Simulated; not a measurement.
Values are calculated unless marked as measured or tabulated.
Problem. The table gives one normalised radial function P(r) = r R(r) (large component) of Db3+ in [Rn] 5f14 6d1 7s1 (r in bohr). Code: a radial shooting solver on a logarithmic mesh with Libxc functionals. Model: Dirac Kohn-Sham, SOGGA, spin-unpolarised, spherical densities, finite nucleus; open shells fill j = l - 1/2 first; Fermi nuclear charge, rms radius 5.96 fm (estimated from 0.836 A^(1/3) + 0.57 fm).

r            P
0.0008945   0.0000
0.001232    0.0000
0.001683    0.0000
0.002299    0.0001
0.003141    0.0002
0.004326    0.0006
0.005909    0.0013
0.008073    0.0030
0.01103     0.0067
0.01519     0.0146
0.02075     0.0298
0.02835     0.0568
0.03873     0.0980
0.05333     0.1472
0.07286     0.1734
0.09954     0.1285
0.136      -0.0170
0.1873     -0.1960
0.2558     -0.2133
0.3495      0.0270
0.4775      0.3162
0.6523      0.2914
0.8983     -0.1174
1.227      -0.5720
1.677      -0.7806
2.291      -0.6766
3.154      -0.3898
4.309      -0.1430
5.887      -0.0282
8.043      -0.0024

Which n and l does it have? It may be an empty orbital.

Solution. n = 6, l = 2: the number of nodes gives n - l - 1 = 3, the rise at small r points to l (this Dirac orbital starts outside the nucleus as r^gamma with gamma = sqrt((l + 1)^2 - (Z/c)^2) = 2.90; the j = 5/2 orbital of l + 1 starts with the same power, but with a smaller coefficient, and then steepens), and the extent must fit the shell. The curve is that of 6d5/2; the two j differ most near the nucleus, where j = l - 1/2 has the larger amplitude, and in heavy atoms j = l - 1/2 is also the more compact. 6d5/2 (empty): eigenvalue -27.745 eV, 3 radial nodes at r = 0.132, 0.341, 0.833 bohr, <r> = 2.08 bohr, 90 % of the charge inside 3.08 bohr.

The run behind this needed 0.32 s (wall time) on one thread (processor not recorded).
